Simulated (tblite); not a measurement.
C₅H₁₂FN (charge +1 and doublet state).
Atom-mapped SMILES: `[CH3:1][CH2:2][C@H:3]([CH2:4][NH2+:5])[CH2:6][F:7]` (hydrogens: H8, H9, H10 on C1; H11, H12 on C2; H13 on C3; H14, H15 on C4; H16, H17 on N5; H18, H19 on C6)

A start from a force field or distance geometry was refined with tblite, GFN2-xTB geometry optimisation, gas phase. Values at the start:

```csv
coordinate,start
C1–C2,1.526 Å
C1–H8,1.103 Å
C2–C3,1.516 Å
C2–H11,1.131 Å
C2–H12,1.076 Å
C3–C4,1.521 Å
C3–C6,1.529 Å
C3–H13,1.102 Å
C4–N5,1.466 Å
C4–H14,1.109 Å
C4–H15,1.089 Å
N5–H16,1.023 Å
N5–H17,1.038 Å
C6–F7,1.388 Å
C6–H18,1.133 Å
C6–H19,1.091 Å
C1–C2–C3,112.3°
C2–C3–C4,112.3°
C2–C3–C6,106.3°
C3–C4–N5,108.0°
C3–C6–F7,106.5°
C4–C3–C6,104.8°
C1–C2–C3–C4,180°
C2–C3–C4–N5,180°
C2–C3–C6–F7,61°
```

Task: How do these coordinates change at the GFN2-xTB level?

Result: 
| coordinate | GFN2-xTB (Å or °) | change |
| --- | --- | --- |
| C3–C4 | 1.608 | +0.087 |
| C4–N5 | 1.384 | -0.082 |
| C2–H11 | 1.092 | -0.039 |
| C6–H18 | 1.095 | -0.038 |
| N5–H17 | 1.008 | -0.030 |
| C6–F7 | 1.364 | -0.024 |
| C4–H14 | 1.090 | -0.019 |
| C2–H12 | 1.092 | +0.016 |
| N5–H16 | 1.009 | -0.014 |
| C1–H8 | 1.090 | -0.013 |
| C2–C3 | 1.527 | +0.011 |
| C3–C6 | 1.519 | -0.010 |
| C3–H13 | 1.094 | -0.008 |
| C4–H15 | 1.097 | +0.008 |
| C6–H19 | 1.099 | +0.008 |
| C1–C2 | 1.523 | -0.003 |
| C2–C3–C6 | 112.6 | +6.3 |
| C2–C3–C4 | 107.8 | -4.5 |
| C3–C4–N5 | 112.4 | +4.4 |
| C4–C3–C6 | 108.7 | +3.9 |
| C3–C6–F7 | 110.3 | +3.8 |
| C1–C2–C3 | 110.3 | -2.0 |
| C1–C2–C3–C4 | -161 | +19 |
| C2–C3–C4–N5 | 168 | -12 |
| C2–C3–C6–F7 | 63 | +2 |

The energy falls by 72.2 kJ/mol over 88 L-BFGS steps, the largest force on an atom goes from 2.10 to 0.008 eV/Å, and the atoms move by 0.280 Å rms after alignment. The bond that changes most is C3–C4 (ends: carbon bonded to 3 C and H; carbon bonded to C, N and 2 H), which lengthens by 0.087 Å. Bonds longer at the end by more than 0.005 Å: 5 of 18; shorter: 12. Among the dihedrals that turn most is C3–C4–N5–H16, from 110° to 75°. Rotational constants go from 3766, 1803, 1449 to 3167, 1824, 1359 MHz.

Its GFN2-xTB frequencies are all real (lowest 55 cm⁻¹). 3 starts were optimised and ended at 0.00, 1.13 and 1.32 kcal/mol (GFN2-xTB); the lowest of these is shown.

One conformer stands for the species.

These are computed values.

Wall time of the runs with 19 atoms in the input: GFN2-xTB geometry optimisation, 0.55 s; GFN2-xTB harmonic vibrations run, 0.59 s. They ran on one thread of Arm Neoverse V1. The times give a sense of scale, and aren't a controlled comparison. The hosts were shared with other jobs.
